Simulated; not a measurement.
Candidate structures and what became of them. Mo3S2. Multiplicity 1 throughout.

The numbers are results of B3LYP (VWN5)-D3(BJ)/def2-TZVP with def2 ECPs, restricted as run, not measurements.

```tsv
	start	first stationary point	final structure	point group	ΔE (kcal/mol)
A	trigonal bipyramid, atoms in the order Mo-Mo-S-S-Mo	minimum	network as at the start; three-dimensional, 8 bonds (1 Mo with 3 neighbours, 2 Mo with 4 neighbours, 1 S with 2 neighbours, 1 S with 3 neighbours)	Cs	0.0
B	planar ring, atoms in the order Mo-S-Mo-S-Mo	minimum	network as at the start; planar, 5 bonds (3 Mo with 2 neighbours, 2 S with 2 neighbours)	C2v	52.1
C	zigzag chain, atoms in the order Mo-Mo-S-S-Mo	first-order saddle (Cs; mode on S/Mo; against the end: Mo–Mo 2.15/2.22/2.87 against 2.09/2.30/2.66 Å; Mo–S 2.15/2.31/2.34 against 2.15/2.27/2.42 Å; sorted bond angles differing by up to 21°; S–Mo–Mo–S torsions 180° against 123°)	three-dimensional, 6 bonds (1 Mo with 2 neighbours, 1 Mo with 3 neighbours, 1 Mo with 4 neighbours, 1 S with 1 neighbour, 1 S with 2 neighbours)	C1	9.3
D	zigzag chain, atoms in the order Mo-Mo-S-Mo-S	first-order saddle (Cs; mode on S/Mo)	three-dimensional, 6 bonds (1 Mo with 2 neighbours, 1 Mo with 3 neighbours, 1 Mo with 4 neighbours, 1 S with 1 neighbour, 1 S with 2 neighbours)	C1	9.3
E	linear chain, atoms in the order S-Mo-Mo-S-Mo	saddle of order 2 (C∞v; mode on S)	planar, 5 bonds (3 Mo with 2 neighbours, 2 S with 2 neighbours)	C2v	52.1
```

A symmetric start tends to keep its symmetry and may stop on a saddle point; such points were followed down their imaginary modes. ΔE is the electronic energy of the final structure above the lowest one found. Bonds are judged by distance (1.2 times the sum of covalent radii, 1.32 for bridging hydrogen, 1.5 where pieces are held stiffly; atoms across a flat four-ring of two O, N, S or halogen bridges, and doubly bridged s-block atoms, are not joined). An optimiser finds the nearest stationary point, so a lower structure may exist.
Spin–orbit coupling is left out, which matters for heavy atoms. The multiplicity was held at 1; other spin states were not compared, and one may lie lower.
